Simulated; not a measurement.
The numbers below are computed, except where a source is named.
Coulomb parameter of the 5f shell of the americium ion Am+ in the model configuration [Rn] 5f6.5 7s1.5, as a second difference U = [E(n + 0.5) + E(n - 0.5) - 2 E(n)] / (0.5)^2 with all orbitals relaxed. "Bare": the charge of the atom changes with n. "Screened": the 7s shell takes up the change at fixed total charge, which measures U(5f,5f) + U(7s,7s) - 2 U(5f,7s). Code: a radial shooting solver on a logarithmic mesh with Libxc functionals. Model: scalar-relativistic Kohn-Sham, PBE, spin-unpolarised, spherical densities, finite nucleus; Fermi nuclear charge, rms radius 5.9048 fm. Estimate both.

Answer. U(bare) = 11.883 eV, U(screened by 7s) = 3.561 eV, against the Slater integral F0(5f,5f) = 19.215 eV with frozen orbitals.

Run times: 5 timed runs behind this needed 0.19 to 0.2 s of wall time each (median 0.2 s), on one thread (processor not recorded).
